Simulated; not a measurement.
Species: the chlorine ion Cl3+. Configuration: [Ne] 3s1.5 3p2 4s0.5 (fractional occupations, a model configuration). Calculated with a radial shooting solver on a logarithmic mesh with Libxc functionals: non-relativistic Kohn-Sham, PBE, spin-polarised, spherical densities, point nucleus; open shells are filled with parallel spins first.

Unscreened Slater integrals over Kohn-Sham orbitals (cm^-1). They are taken over the spin-up orbitals.

integral,value
"F0(4s,4s)",61244
"F0(4s,3p)",76023
"G1(4s,3p)",7308.4
"F0(4s,3s)",76856
"G0(4s,3s)",5177.9
"F0(4s,2p)",85887
"G1(4s,2p)",3181.6
"F0(3p,3p)",133610
"F2(3p,3p)",68510
"F0(3p,3s)",138190
"G1(3p,3s)",92895
"F0(3p,2p)",180040
"F2(3p,2p)",34281
"G0(3p,2p)",14080
"G2(3p,2p)",14235
"F0(3s,3s)",143360
"F0(3s,2p)",189240
"G1(3s,2p)",15490
"F0(2p,2p)",495590
"F2(2p,2p)",230220

Derived for the open shells (J is the average intra-shell exchange parameter used in DFT+U). 3p: J = F2/5 = 13700 cm^-1; in LS coupling 1D lies 6 F2/25 = 16440 cm^-1 above 3P.

Cost: the calculation behind this needed 0.07 s of wall time on one thread (processor not recorded).
